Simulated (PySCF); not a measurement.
`[C@@H]1(CCl)[C@H](C)OCO1`, C$_{5}$H$_{9}$ClO$_{2}$

Geometry:
```tsv
atom	x (Å)	y (Å)	z (Å)
C1	-1.517	0.773	0.157
C2	-0.531	0.089	-0.785
O3	-0.863	-1.277	-0.988
C4	-0.146	-2.036	-0.053
O5	0.830	-1.219	0.544
C6	0.903	-0.032	-0.226
C7	1.403	1.097	0.656
Cl8	1.497	2.594	-0.290
H9	-1.458	0.340	1.153
H10	-2.523	0.623	-0.227
H11	-1.314	1.839	0.206
H12	-0.549	0.570	-1.767
H13	-0.801	-2.425	0.743
H14	0.319	-2.882	-0.585
H15	1.601	-0.177	-1.067
H16	2.404	0.866	1.020
H17	0.738	1.271	1.500
```

Level of theory: TDDFT BHandHLYP/def2-SVPD circular dichroism and optical rotation, one conformer, gas phase (PySCF 2.14.0). Geometry: GFN2-xTB.

The molecule is flexible and this is one conformer; a measurement averages over conformers.

Q: Draw the ECD and absorption spectra from the lowest 8 states, each a Gaussian of half-width 0.35 eV at 1/e height.

A: 
| E (eV) | λ (nm) | Δε (L mol⁻¹ cm⁻¹) | ε (L mol⁻¹ cm⁻¹) |
| --- | --- | --- | --- |
| 7.26 | 171 | -0.70 | 105 |
| 7.36 | 168 | -1.56 | 229 |
| 7.46 | 166 | -2.98 | 427 |
| 7.56 | 164 | -4.92 | 680 |
| 7.66 | 162 | -7.05 | 932 |
| 7.76 | 160 | -8.93 | 1100 |
| 7.86 | 158 | -10.26 | 1150 |
| 7.96 | 156 | -11.07 | 1100 |
| 8.06 | 154 | -11.67 | 1090 |
| 8.16 | 152 | -12.35 | 1270 |
| 8.26 | 150 | -13.19 | 1760 |
| 8.36 | 148 | -14.01 | 2500 |
| 8.46 | 147 | -14.49 | 3310 |
| 8.56 | 145 | -14.26 | 3880 |

Δε uses R in velocity form, ε uses f in length form. Only the states computed contribute, so the short-wavelength end is incomplete.

Time and hardware: the PySCF run behind this (17 atoms in its input) took 2.7 min of wall time on one thread of Arm Neoverse N1, with a peak memory of 1 GiB. The host was shared, so the time is rough.
